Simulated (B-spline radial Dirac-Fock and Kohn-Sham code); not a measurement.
**Form factor and incoherent scattering function of Cf¹²⁺**

System: Cf¹²⁺ in the configuration 1s2 2s2 2p6 3s2 3p6 3d10 4s2 4p6 4d10 4f14 5s2 5p6 5d10 5f4 6s2 6p2.

Input of the calculation (task.json; shells as n, l, electrons):

```json
{"items": [{
  "Z": 98,
  "q": 12,
  "cfg": [[1, 0, 2], [2, 0, 2], [2, 1, 6], [3, 0, 2], [3, 1, 6], [3, 2, 10], [4, 0, 2], [4, 1, 6], [4, 2, 10], [4, 3, 14], [5, 0, 2], [5, 1, 6], [5, 2, 10], [5, 3, 4], [6, 0, 2], [6, 1, 2]],
  "A": 251,
  "rrms": 5.8435,
  "do": ["scatter"],
  "s": [0.0, 0.06, 0.07, 0.09, 0.11, 0.13, 0.15, 0.18, 0.22, 0.26, 0.31, 0.37, 0.45, 0.54, 0.64, 0.77, 0.92, 1.1, 1.32, 1.57, 1.88, 2.25, 2.7],
  "pz": [0, 0.1, 0.2, 0.3, 0.4, 0.5, 0.6, 0.8, 1.0, 1.2, 1.4, 1.6, 1.8, 2.0, 2.5, 3.0, 4.0, 5.0, 7.0, 10.0, 15.0, 20.0, 30.0, 40.0, 60.0, 100.0],
  "hv_scatter": [1000, 2000, 5000, 8047.8, 20000, 100000, 200000, 500000]
}]}
```

Command: `python xray_run.py task.json out`

The computed values come from a radial finite-basis atomic code: configuration-average Dirac-Fock orbitals. f₀ is the Fourier transform of the spherical electron density, S the Waller-Hartree incoherent function, and s = sin θ/λ. The electron scattering factor follows from the Mott-Bethe formula f_e = 0.023934 Å⁻¹·(Z − f₀)/s².

| s (Å⁻¹) | f₀ | S | f_e (Å) |
| --- | --- | --- | --- |
| 0 | 86.000 | 0.000 | – |
| 0.06 | 85.347 | 0.626 | 84.120 |
| 0.07 | 85.115 | 0.845 | 62.939 |
| 0.09 | 84.549 | 1.370 | 39.745 |
| 0.11 | 83.856 | 1.997 | 27.977 |
| 0.13 | 83.044 | 2.712 | 21.181 |
| 0.15 | 82.123 | 3.497 | 16.889 |
| 0.18 | 80.560 | 4.770 | 12.883 |
| 0.22 | 78.198 | 6.567 | 9.792 |
| 0.26 | 75.606 | 8.389 | 7.929 |
| 0.31 | 72.179 | 10.609 | 6.431 |
| 0.37 | 67.993 | 13.124 | 5.246 |
| 0.45 | 62.604 | 16.234 | 4.184 |
| 0.54 | 57.097 | 19.508 | 3.357 |
| 0.64 | 51.794 | 22.969 | 2.700 |
| 0.77 | 46.071 | 27.212 | 2.096 |
| 0.92 | 40.750 | 31.725 | 1.619 |
| 1.1 | 35.629 | 36.594 | 1.234 |
| 1.32 | 30.561 | 41.615 | 0.926 |
| 1.57 | 25.808 | 46.117 | 0.701 |
| 1.88 | 21.118 | 50.614 | 0.521 |
| 2.25 | 17.214 | 55.211 | 0.382 |
| 2.7 | 14.400 | 60.071 | 0.274 |

f₀ starts at the number of electrons, 86, and has fallen to half at s ≈ 0.86 Å⁻¹. The sum of ⟨r²⟩ over the electrons is 24.85 bohr². For an ion f_e diverges as s goes to zero, because of the net charge.
